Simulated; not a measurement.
Reaction (ligand exchange at the Si–O bond): `O[SiH2]OC(O)F` + `O[SiH]1C=C1` → `O[SiH2]O[SiH]1C=C1` + `OC(O)F`

Isolated molecules relaxed with PBE0-D4/def2-TZVP; ΔE leaves out vibrations. CCSD(T)/CBS adds triple-zeta CCSD(T) − MP2 to the extrapolated MP2 energy (def2 sets, frozen cores). DFT in def2-TZVPP. B3LYP here is the variant with VWN-RPA as its local correlation; programs differ in this. One conformer a species, not always the lowest.

`O[SiH2]OC(O)F`:

Cartesian coordinates in Å:
```
O -1.153 -1.811 0.398
Si -0.125 -1.222 -0.729
O -0.083 0.441 -0.730
C -0.020 1.216 0.392
O 0.613 2.387 0.158
F 0.664 0.489 1.374
H -0.845 -1.828 1.306
H -0.666 -1.575 -2.053
H 1.247 -1.740 -0.520
H -1.005 1.433 0.812
H 1.373 2.209 -0.409
```

`O[SiH]1C=C1`:

Cartesian coordinates in Å:
```
O -0.071 0.264 1.978
Si -0.173 -0.516 0.539
C 0.743 -0.082 -0.937
C -0.558 0.257 -1.029
H 0.172 1.191 1.954
H -0.557 -1.891 0.899
H 1.590 0.032 -1.605
H -1.147 0.745 -1.799
```

`O[SiH2]O[SiH]1C=C1`:

Cartesian coordinates in Å:
```
O 2.700 0.550 -0.865
Si 1.369 -0.072 -1.589
O 0.052 0.024 -0.631
Si -0.740 -0.619 0.641
C -2.360 -0.051 1.132
C -1.398 0.379 1.969
H 2.741 1.497 -0.727
H 1.704 -1.487 -1.861
H 1.037 0.679 -2.824
H -0.275 -2.008 0.822
H -3.432 0.099 1.082
H -1.399 1.009 2.851
```

`OC(O)F`:

```xyz
7

O    -0.987    0.464    0.492
C     0.280    0.278   -0.022
O     0.460   -0.960   -0.576
F     1.109    0.453    1.041
H    -1.615    0.369   -0.231
H     0.548    1.012   -0.789
H     0.204   -1.615    0.085
```

```json
{"level": "PBE0-D4", "ΔE (kcal/mol)": "-2.3"}
{"level": "ωB97M-V", "ΔE (kcal/mol)": "-1.6"}
{"level": "PBE", "ΔE (kcal/mol)": "-1.6"}
{"level": "PBE0", "ΔE (kcal/mol)": "-2.3"}
{"level": "B3LYP", "ΔE (kcal/mol)": "-2.4"}
{"level": "MP2/def2-TZVPP", "ΔE (kcal/mol)": "-2.2"}
{"level": "HF/CBS(def2)", "ΔE (kcal/mol)": "-4.2"}
{"level": "CCSD/CBS(def2)", "ΔE (kcal/mol)": "-2.8"}
```

**Question.** What does CCSD(T)/CBS give? (An estimate is asked.)

**Answer.** The calculation gave: -2.4 kcal/mol. The listed levels differ from it by 0.1, 0.8, 0.8, 0.1, 0.0, 0.2, -1.8, -0.4 kcal/mol.

Largest T1 diagnostic among the species: 0.012.

In def2-TZVPP, CCSD(T) changes the Hartree–Fock value by +1.6 kcal/mol (the triples alone add +0.4 kcal/mol) and MP2 changes it by +1.8 kcal/mol.

CCSD(T)/CBS has its own doubt, a few kJ/mol and more with outer-core shells, so smaller differences from it don't rank the levels.

Wall times of runs on species here (7 to 12 atoms): PBE0-D4/def2-TZVPP single point (4 runs), 2.1 to 4.6 s each on 2 to 4 threads; B97M-V/def2-TZVPP single point (2 runs), 7 to 10 s each on 2 threads; wB97M-V/def2-TZVPP single point (4 runs), 7.5 to 17 s each on 2 to 4 threads; PBE0-D4/def2-TZVP relaxation (4 runs), 15 to 95 s each on 2 to 4 threads; PBE0-D4/def2-TZVP vibrational analysis (2 runs), 60 s to 1.8 min each on 2 threads; CCSD(T)/def2-TZVPP single point (4 runs), 44 s to 6 min each on 2 to 4 threads. The processor was Arm Neoverse V1. The hosts were shared, so the times are rough. The program was a development build.
